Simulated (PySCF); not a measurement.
PySCF job for C2H6N2OSi, SMILES [Si@@H](C)(N=C=O)N, PBE/def2-TZVP. Geometry: B3LYP-D3(BJ)/def2-SVP. The structure was generated by enumeration; whether it is a known compound was not checked. One conformer was computed; it need not be the lowest.

```python
import numpy as np
from pyscf import gto, scf, dft, lo
from pyscf.data import radii
from pyscf.prop.polarizability import rks as pol

mol = gto.M(
    atom='''
    C    -1.86102137   -1.22036789    0.14268293
    Si   -0.79915901    0.14796048   -0.55570520
    N    -1.42779621    1.67645316   -0.06589124
    N     0.83178168   -0.14922584   -0.00620555
    C     1.95832886   -0.30124945    0.37101905
    O     3.06211969   -0.45365379    0.74339968
    H    -1.87811479   -1.17401557    1.24407842
    H    -1.46425252   -2.20707258   -0.14321104
    H    -2.89647897   -1.13784825   -0.22277942
    H    -0.73471439    0.14850224   -2.03938271
    H    -1.07677839    2.52962198   -0.49118263
    H    -1.67013563    1.83770866    0.90761828
    ''',
    basis='def2-TZVP',
    charge=0,
    spin=0,
    max_memory=1600,
    verbose=4,
)
mf = dft.RKS(mol, xc='pbe').density_fit(auxbasis='def2-universal-jkfit')
mf.grids.level = 3
mf.conv_tol = 1e-10
mf.max_cycle = 100
mf.kernel()
mf.analyze()

# [left out here: the lines that compute and print the populations, bond orders and multipoles]
```

Output:

```
PySCF version 2.14.0

[INPUT] verbose = 4
[INPUT] num. atoms = 12
[INPUT] num. electrons = 54
[INPUT] charge = 0
[INPUT] spin (= nelec alpha-beta = 2S) = 0
[INPUT] symmetry False subgroup None
[INPUT] Mole.unit = angstrom
[INPUT] Symbol           X                Y                Z      unit          X                Y                Z       unit  Magmom
[INPUT]  1 C     -1.861021370000  -1.220367890000   0.142682930000 AA   -3.516820701263  -2.306161083313   0.269631660350 Bohr   0.0
[INPUT]  2 Si    -0.799159010000   0.147960480000  -0.555705200000 AA   -1.510191658879   0.279604784459  -1.050130633997 Bohr   0.0
[INPUT]  3 N     -1.427796210000   1.676453160000  -0.065891240000 AA   -2.698143798592   3.168037333062  -0.124516397608 Bohr   0.0
[INPUT]  4 N      0.831781680000  -0.149225840000  -0.006205550000 AA    1.571839570631  -0.281995968308  -0.011726789952 Bohr   0.0
[INPUT]  5 C      1.958328860000  -0.301249450000   0.371019050000 AA    3.700705207232  -0.569278955676   0.701124391496 Bohr   0.0
[INPUT]  6 O      3.062119690000  -0.453653790000   0.743399680000 AA    5.786567574738  -0.857281418471   1.404821796289 Bohr   0.0
[INPUT]  7 H     -1.878114790000  -1.174015570000   1.244078420000 AA   -3.549122583595  -2.218567893275   2.350967491282 Bohr   0.0
[INPUT]  8 H     -1.464252520000  -2.207072580000  -0.143211040000 AA   -2.767036240004  -4.170762713237  -0.270629643614 Bohr   0.0
[INPUT]  9 H     -2.896478970000  -1.137848250000  -0.222779420000 AA   -5.473551978862  -2.150221563816  -0.420992089989 Bohr   0.0
[INPUT] 10 H     -0.734714390000   0.148502240000  -2.039382710000 AA   -1.388408976877   0.280628562484  -3.853874785073 Bohr   0.0
[INPUT] 11 H     -1.076778390000   2.529621980000  -0.491182630000 AA   -2.034816253950   4.780292740880  -0.928200647844 Bohr   0.0
[INPUT] 12 H     -1.670135630000   1.837708660000   0.907618280000 AA   -3.156098931578   3.472766064141   1.715149974849 Bohr   0.0

nuclear repulsion = 274.389086255703
number of shells = 92
number of NR pGTOs = 341
number of NR cGTOs = 228
basis = def2-TZVP
ecp = {}


[settings echo left out]
init E= -554.308285404204
  HOMO = -0.317622493932683  LUMO = -0.0534918350087499  gap/eV = 7.18736
cycle= 1 E= -553.594917337757  delta_E= 0.713  |g|= 1.02  |ddm|= 2.89
  HOMO = -0.12417522978234  LUMO = 0.0145280245779114  gap/eV = 3.77431
cycle= 2 E= -552.745311591083  delta_E= 0.85  |g|= 2.29  |ddm|= 2.28
  HOMO = -0.21118097373934  LUMO = -0.00296617484383149  gap/eV = 5.66581
cycle= 3 E= -553.693022717596  delta_E= -0.948  |g|= 0.698  |ddm|= 1.74
  HOMO = -0.238647288903052  LUMO = -0.0142024201711268  gap/eV = 6.10746
cycle= 4 E= -553.792884548244  delta_E= -0.0999  |g|= 0.178  |ddm|= 0.465
  HOMO = -0.234730836054174  LUMO = -0.0168198268943426  gap/eV = 5.92966
cycle= 5 E= -553.798205116236  delta_E= -0.00532  |g|= 0.0798  |ddm|= 0.129
  HOMO = -0.233665040138566  LUMO = -0.015531707481284  gap/eV = 5.93571
cycle= 6 E= -553.799570610721  delta_E= -0.00137  |g|= 0.0196  |ddm|= 0.0539
  HOMO = -0.23455971616432  LUMO = -0.0151799647067683  gap/eV = 5.96963
cycle= 7 E= -553.799652444219  delta_E= -8.18e-05  |g|= 0.00736  |ddm|= 0.0168
  HOMO = -0.23396178770439  LUMO = -0.0150818932394466  gap/eV = 5.95603
cycle= 8 E= -553.799663912996  delta_E= -1.15e-05  |g|= 0.00189  |ddm|= 0.00623
  HOMO = -0.234147039984715  LUMO = -0.0151445382975907  gap/eV = 5.95936
cycle= 9 E= -553.799664682198  delta_E= -7.69e-07  |g|= 0.000588  |ddm|= 0.00183
  HOMO = -0.234114623993752  LUMO = -0.015136789542729  gap/eV = 5.95869
cycle= 10 E= -553.799664760592  delta_E= -7.84e-08  |g|= 0.000176  |ddm|= 0.000509
  HOMO = -0.234124679633988  LUMO = -0.0151362034114965  gap/eV = 5.95898
cycle= 11 E= -553.799664766996  delta_E= -6.4e-09  |g|= 9.3e-05  |ddm|= 0.000182
  HOMO = -0.234122404488965  LUMO = -0.0151366678348304  gap/eV = 5.95891
cycle= 12 E= -553.79966476861  delta_E= -1.61e-09  |g|= 4.29e-06  |ddm|= 5.87e-05
  HOMO = -0.234121854439185  LUMO = -0.0151363140835315  gap/eV = 5.95890
cycle= 13 E= -553.799664768614  delta_E= -3.98e-12  |g|= 2.23e-06  |ddm|= 5.83e-06
  HOMO = -0.234122249285712  LUMO = -0.0151365398607803  gap/eV = 5.95890
Extra cycle  E= -553.799664768607  delta_E= 7.62e-12  |g|= 5.93e-06  |ddm|= 5.31e-06
converged SCF energy = -553.799664768607
**** SCF Summaries ****
Total Energy =                        -553.799664768606817
Nuclear Repulsion Energy =             274.389086255703205
One-electron Energy =                -1305.235186915258282
Two-electron Energy =                  477.046435890948203
Two-electron Coulomb Energy =          533.072868330583105
DFT Exchange-Correlation Energy =      -56.026432439634917
HOMO-LUMO gap [eV] =                     5.958904672025358
**** MO energy ****
MO #1   energy= -65.4275463135563  occ= 2
MO #2   energy= -18.7815868471197  occ= 2
MO #3   energy= -13.9883985041037  occ= 2
MO #4   energy= -13.9739411479635  occ= 2
MO #5   energy= -9.99536346902374  occ= 2
[...]
pop of  1 Si 4dz^2        0.00331
pop of  1 Si 4dxz         0.00088
pop of  1 Si 4dx2-y2      0.00258
pop of  1 Si 4f-3         0.00075
pop of  1 Si 4f-2         0.00015
pop of  1 Si 4f-1         0.00014
pop of  1 Si 4f+0         0.00085
pop of  1 Si 4f+1         0.00030
pop of  1 Si 4f+2         0.00016
pop of  1 Si 4f+3         0.00080
pop of  2 N 1s            1.99989
pop of  2 N 2s            1.33904
pop of  2 N 3s            0.00219
pop of  2 N 4s            0.00212
pop of  2 N 5s            0.00015
pop of  2 N 2px           1.68674
pop of  2 N 2py           1.31844
pop of  2 N 2pz           1.32845
pop of  2 N 3px           0.02093
pop of  2 N 3py           0.00151
pop of  2 N 3pz           0.00479
pop of  2 N 4px           0.00103
pop of  2 N 4py           0.00082
pop of  2 N 4pz           0.00061
pop of  2 N 3dxy          0.00159
pop of  2 N 3dyz          0.00024
pop of  2 N 3dz^2         0.00160
pop of  2 N 3dxz          0.00129
pop of  2 N 3dx2-y2       0.00180
pop of  2 N 4dxy          0.00015
pop of  2 N 4dyz          0.00019
pop of  2 N 4dz^2         0.00007
pop of  2 N 4dxz          0.00019
pop of  2 N 4dx2-y2       0.00032
pop of  2 N 4f-3          0.00023
pop of  2 N 4f-2          0.00017
pop of  2 N 4f-1          0.00009
pop of  2 N 4f+0          0.00055
pop of  2 N 4f+1          0.00026
pop of  2 N 4f+2          0.00030
pop of  2 N 4f+3          0.00050
pop of  3 N 1s            1.99989
pop of  3 N 2s            1.28558
pop of  3 N 3s            0.00667
pop of  3 N 4s            0.00188
pop of  3 N 5s            0.00027
pop of  3 N 2px           1.29663
pop of  3 N 2py           1.43677
pop of  3 N 2pz           1.42623
pop of  3 N 3px           0.00344
pop of  3 N 3py           0.00600
pop of  3 N 3pz           0.00619
pop of  3 N 4px           0.00221
pop of  3 N 4py           0.00039
pop of  3 N 4pz           0.00039
pop of  3 N 3dxy          0.00082
pop of  3 N 3dyz          0.00007
pop of  3 N 3dz^2         0.00092
pop of  3 N 3dxz          0.00170
pop of  3 N 3dx2-y2       0.00328
pop of  3 N 4dxy          0.00030
pop of  3 N 4dyz          0.00007
pop of  3 N 4dz^2         0.00014
pop of  3 N 4dxz          0.00035
pop of  3 N 4dx2-y2       0.00037
pop of  3 N 4f-3          0.00070
pop of  3 N 4f-2          0.00025
pop of  3 N 4f-1          0.00003
pop of  3 N 4f+0          0.00039
pop of  3 N 4f+1          0.00062
pop of  3 N 4f+2          0.00077
pop of  3 N 4f+3          0.00094
pop of  4 C 1s            1.99985
pop of  4 C 2s            0.79909
pop of  4 C 3s            0.01374
pop of  4 C 4s            0.00129
pop of  4 C 5s            0.00034
pop of  4 C 2px           0.91453
pop of  4 C 2py           0.88878
pop of  4 C 2pz           0.89168
pop of  4 C 3px           0.01883
pop of  4 C 3py           0.00443
pop of  4 C 3pz           0.00590
pop of  4 C 4px           0.00124
pop of  4 C 4py           0.00026
pop of  4 C 4pz           0.00035
pop of  4 C 3dxy          0.00507
pop of  4 C 3dyz          0.00070
pop of  4 C 3dz^2         0.00180
pop of  4 C 3dxz          0.00432
pop of  4 C 3dx2-y2       0.00206
pop of  4 C 4dxy          0.00023
pop of  4 C 4dyz          0.00003
pop of  4 C 4dz^2         0.00011
pop of  4 C 4dxz          0.00022
pop of  4 C 4dx2-y2       0.00017
pop of  4 C 4f-3          0.00127
pop of  4 C 4f-2          0.00043
pop of  4 C 4f-1          0.00004
pop of  4 C 4f+0          0.00091
pop of  4 C 4f+1          0.00118
pop of  4 C 4f+2          0.00180
pop of  4 C 4f+3          0.00219
pop of  5 O 1s            1.99993
pop of  5 O 2s            1.66465
pop of  5 O 3s            0.01044
pop of  5 O 4s            0.00057
pop of  5 O 5s            0.00007
pop of  5 O 2px           1.48955
pop of  5 O 2py           1.57945
pop of  5 O 2pz           1.57137
pop of  5 O 3px           0.00273
pop of  5 O 3py           0.00374
pop of  5 O 3pz           0.00368
pop of  5 O 4px           0.00046
pop of  5 O 4py           0.00017
pop of  5 O 4pz           0.00019
pop of  5 O 3dxy          0.00334
pop of  5 O 3dyz          0.00043
pop of  5 O 3dz^2         0.00217
pop of  5 O 3dxz          0.00487
pop of  5 O 3dx2-y2       0.00626
pop of  5 O 4dxy          0.00015
pop of  5 O 4dyz          0.00002
pop of  5 O 4dz^2         0.00013
pop of  5 O 4dxz          0.00029
pop of  5 O 4dx2-y2       0.00045
pop of  5 O 4f-3          0.00022
pop of  5 O 4f-2          0.00007
pop of  5 O 4f-1          0.00001
pop of  5 O 4f+0          0.00016
pop of  5 O 4f+1          0.00020
pop of  5 O 4f+2          0.00032
pop of  5 O 4f+3          0.00039
pop of  6 H 1s            0.85945
pop of  6 H 2s            0.00381
pop of  6 H 3s            0.00235
pop of  6 H 2px           0.00007
pop of  6 H 2py           0.00010
pop of  6 H 2pz           0.00052
pop of  7 H 1s            0.85303
pop of  7 H 2s            0.00370
pop of  7 H 3s            0.00239
pop of  7 H 2px           0.00012
pop of  7 H 2py           0.00048
pop of  7 H 2pz           0.00008
pop of  8 H 1s            0.85381
pop of  8 H 2s            0.00362
pop of  8 H 3s            0.00239
pop of  8 H 2px           0.00050
pop of  8 H 2py           0.00009
pop of  8 H 2pz           0.00010
pop of  9 H 1s            1.10321
pop of  9 H 2s            0.00346
pop of  9 H 3s            0.00096
pop of  9 H 2px           0.00024
pop of  9 H 2py           0.00013
pop of  9 H 2pz           0.00387
pop of  10 H 1s           0.74781
pop of  10 H 2s           0.00513
pop of  10 H 3s           0.00399
pop of  10 H 2px          0.00146
pop of  10 H 2py          0.00046
pop of  10 H 2pz          0.00043
pop of  11 H 1s           0.75214
pop of  11 H 2s           0.00500
pop of  11 H 3s           0.00396
pop of  11 H 2px          0.00152
pop of  11 H 2py          0.00016
pop of  11 H 2pz          0.00071
 [note: PySCF takes these on meta-Lowdin orbitals]
 ** Mulliken atomic charges  **
charge of    0C =     -0.61586
charge of    1Si =      0.94696
charge of    2N =     -0.71624
charge of    3N =     -0.48428
charge of    4C =      0.43715
charge of    5O =     -0.34648
charge of    6H =      0.13370
charge of    7H =      0.14021
charge of    8H =      0.13949
charge of    9H =     -0.11187
charge of   10H =      0.24072
charge of   11H =      0.23651
Dipole moment(X, Y, Z, Debye): -2.48834,  0.97506,  0.16768
Mulliken charges [-0.4572  0.3326 -0.5626 -0.1213  0.1714 -0.2014  0.1314  0.1392  0.139
 -0.0326  0.2327  0.2289] spin [0. 0. 0. 0. 0. 0. 0. 0. 0. 0. 0. 0.]
lowdin charges [-0.4377  0.0839 -0.237   0.0893 -0.3848  0.1832  0.1347  0.1366  0.1355
 -0.0227  0.1598  0.159 ] spin [0. 0. 0. 0. 0. 0. 0. 0. 0. 0. 0. 0.]
meta_lowdin charges [-0.6159  0.947  -0.7162 -0.4843  0.4372 -0.3465  0.1337  0.1402  0.1395
 -0.1119  0.2407  0.2365] spin [0. 0. 0. 0. 0. 0. 0. 0. 0. 0. 0. 0.]
IAO charges [-0.7503  1.1323 -0.8405 -0.5604  0.4772 -0.3594  0.162   0.1688  0.1679
 -0.1404  0.2737  0.2692] spin [0. 0. 0. 0. 0. 0. 0. 0. 0. 0. 0. 0.]
bond order C1-Si2: Mayer 1.028, Wiberg (Lowdin) 1.206
bond order Si2-N3: Mayer 1.258, Wiberg (Lowdin) 1.542
bond order Si2-N4: Mayer 1.013, Wiberg (Lowdin) 1.236
bond order Si2-C5: Mayer 0.041, Wiberg (Lowdin) 0.268
bond order N4-C5: Mayer 2.065, Wiberg (Lowdin) 2.514
bond order N4-O6: Mayer 0.222, Wiberg (Lowdin) 0.314
bond order C5-O6: Mayer 2.107, Wiberg (Lowdin) 2.821
bond order C1-H7: Mayer 0.941, Wiberg (Lowdin) 0.896
bond order C1-H8: Mayer 0.943, Wiberg (Lowdin) 0.896
bond order C1-H9: Mayer 0.942, Wiberg (Lowdin) 0.898
bond order Si2-H10: Mayer 0.934, Wiberg (Lowdin) 0.884
bond order N3-H11: Mayer 0.918, Wiberg (Lowdin) 0.951
bond order N3-H12: Mayer 0.915, Wiberg (Lowdin) 0.951
dipole / D [-2.4883  0.9751  0.1677] traceless quadrupole (Buckingham) / D A [[-11.0916   2.1748  -5.9263]
 [  2.1748   8.6107   1.647 ]
 [ -5.9263   1.647    2.481 ]]
ESP charges [-0.7607  1.0298 -1.0935 -0.6654  0.6457 -0.39    0.2096  0.1859  0.1855
 -0.1551  0.3979  0.4102]
Isotropic polarizability 67.4671671147
Polarizability anisotropy 30.2711264193
 [note: both in bohr^3. PySCF forms this anisotropy from the diagonal elements alone (xx 87.51, yy 59.49, zz 55.41); the off-diagonal ones (xy -3.80, xz 8.08, yz -2.25) are not zero in these axes, so the rotation-invariant anisotropy is larger]
```

The run converged.
